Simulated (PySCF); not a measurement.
Family: boranes of cluster implantation. Isolated molecules, 0 K electronic values unless said otherwise. Each species was relaxed from one start; no search for lower structures was made at this level.

The T1 excitation (TDA) from two functionals at the same geometries (B3LYP-D3(BJ)/def2-SVP), both in PySCF: PBE-D3(BJ)/def2-SVP and ωB97X-D3(BJ)/def2-SVP. Excitations are Tamm–Dancoff values on a coarser integration grid. The basis has no diffuse functions, so Rydberg states are missing or too high.

| species | ωB97X-D3(BJ)/def2-SVP (eV) |
|---|---|
| diborane(6), B2H6 | 6.48 |
| decaborane(14), B10H14 | 4.30 |
| ortho-carborane | 7.40 |

Question: What does PBE-D3(BJ)/def2-SVP give for each?

Answer: 
- diborane(6), B2H6: 5.43
- decaborane(14), B10H14: 3.74
- ortho-carborane: 6.40
Over these rows, drawn at random from the members with no instability flagged (it was tested for open shells, ions and some series alone), PBE minus ωB97X-D3(BJ): mean -0.87 eV, from -1.06 eV to -0.56 eV.
